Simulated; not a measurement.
Re V, 71 electrons, occupied as [Xe] 4f14 5d3. Method: Dirac Kohn-Sham, BLYP, spin-unpolarised, spherical densities, finite nucleus; open shells fill j = l - 1/2 first; Fermi nuclear charge, rms radius 5.3698 fm; computed with a radial shooting solver on a logarithmic mesh with Libxc functionals.

Spin-orbit splittings of the eigenvalues, e(l+1/2) - e(l-1/2), with zeta = 2 splitting/(2l+1) and mean radii in bohr:

2p: occ. 6; splitting (eV) 1440; zeta (eV) 960.0; <r> j=l-1/2 0.06246; <r> j=l+1/2 0.07053
3p: occ. 6; splitting (eV) 312.7; zeta (eV) 208.5; <r> j=l-1/2 0.1870; <r> j=l+1/2 0.2019
3d: occ. 10; splitting (eV) 67.89; zeta (eV) 27.16; <r> j=l-1/2 0.1765; <r> j=l+1/2 0.1811
4p: occ. 6; splitting (eV) 73.00; zeta (eV) 48.67; <r> j=l-1/2 0.4450; <r> j=l+1/2 0.4785
4d: occ. 10; splitting (eV) 13.49; zeta (eV) 5.395; <r> j=l-1/2 0.4934; <r> j=l+1/2 0.5048
4f: occ. 14; splitting (eV) 2.519; zeta (eV) 0.7198; <r> j=l-1/2 0.5743; <r> j=l+1/2 0.5829
5p: occ. 6; splitting (eV) 11.38; zeta (eV) 7.587; <r> j=l-1/2 1.121; <r> j=l+1/2 1.214
5d: occ. 3; splitting (eV) 1.222; zeta (eV) 0.4887; <r> j=l-1/2 1.587; <r> j=l+1/2 1.627
5f: occ. 0; splitting (eV) 0.04670; zeta (eV) 0.01334; <r> j=l-1/2 3.311; <r> j=l+1/2 3.325
6p: occ. 0; splitting (eV) 1.992; zeta (eV) 1.328; <r> j=l-1/2 2.716; <r> j=l+1/2 2.879

Cost: the run behind this needed 0.18 s of wall time on one thread of Arm Neoverse V2. The host was shared with other jobs, which can slow a run.
